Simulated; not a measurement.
Series: bare boron clusters. Gas-phase values, no solvent. Each species was relaxed from one start; no search for lower structures was made at this level. Multiplicities of some members were assumed. Strings in code marks are SMILES.

All values below come from B3LYP-D3(BJ)/def2-SVPD // PBE0-D3(BJ)/def2-SVP. B3LYP has the VWN-RPA correlation part, as in Gaussian.

```tsv
species	vertical electron affinity (Delta-SCF) (eV)	HOMO–LUMO gap (eV)	LUMO (eV)
B8 wheel	–	–	–
B9- wheel	–	–	–
B12 (quasi-planar)	1.94	3.56	-3.55
B19- (B6 wheel inside B13)	–	–	–
B20 double ring	2.12	2.40	-3.48
B36 (hexagon with a central hole)	2.84	?	?
```

**Question.** Fill in the missing entries.

**Answer.** 
- B36 (hexagon with a central hole), HOMO–LUMO gap (eV): 1.93
- B36 (hexagon with a central hole), LUMO (eV): -3.95
